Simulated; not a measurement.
Gas-phase electronic energies from the program, PBE0-D4/def2-TZVP geometries. CCSD(T)/CBS adds triple-zeta CCSD(T) − MP2 to the extrapolated MP2 energy (def2 sets, frozen cores). DFT in def2-TZVPP. B3LYP here is the variant with VWN-RPA as its local correlation; programs differ in this. Each species was taken in one conformer, which may not be the lowest.

Consider the formal exchange of groups at a B–C bond: `[SiH3]BCS[SiH3]` + `O=CSS` → `O=CSB[SiH3]` + `[SiH3]SCS`.

```
             level  ΔE (kJ/mol)  difference from CCSD(T)/CBS
            PBE-D4        -69.4                          5.8
           PBE0-D4        -71.2                          4.0
          B3LYP-D4        -67.4                          7.8
           ωB97X-V        -70.5                          4.7
           ωB97M-V        -70.2                          5.0
               PBE        -68.5                          6.7
              PBE0        -70.4                          4.8
             B3LYP        -65.7                          9.5
   CCSD/def2-TZVPP        -76.2                         -1.0
CCSD(T)/def2-TZVPP        -79.2                         -4.0
     HF/def2-QZVPP        -64.7                         10.5
    MP2/def2-QZVPP        -78.5                         -3.3
SCS-MP2/def2-QZVPP        -75.8                         -0.6
      HF/CBS(def2)        -64.5                         10.7
     MP2/CBS(def2)        -77.2                         -2.0
    CCSD/CBS(def2)        -72.3                          2.9
       CCSD(T)/CBS        -75.2                            0
```

Largest T1 diagnostic among the species: 0.017.

In def2-TZVPP, CCSD(T) changes the Hartree–Fock value by −13.6 kJ/mol (the triples alone add −2.9 kJ/mol) and MP2 changes it by −15.5 kJ/mol.

CCSD(T)/CBS has its own doubt, a few kJ/mol and more with outer-core shells, so smaller differences from it don't rank the levels.

Wall-clock times of runs on species here (6 to 14 atoms): PBE-D4/def2-TZVPP single point (4 runs), 1.3 to 4.4 s each; wB97X-V/def2-TZVPP single point (4 runs), 3.5 to 14 s each; MP2/def2-QZVPP single point (4 runs), 9.5 to 38 s each; CCSD(T)/def2-TZVPP single point (4 runs), 32 s to 17 min each. They ran on 2 to 4 threads of various AMD EPYC and Arm Neoverse processors. The hosts were shared with other jobs. The program was a development build.
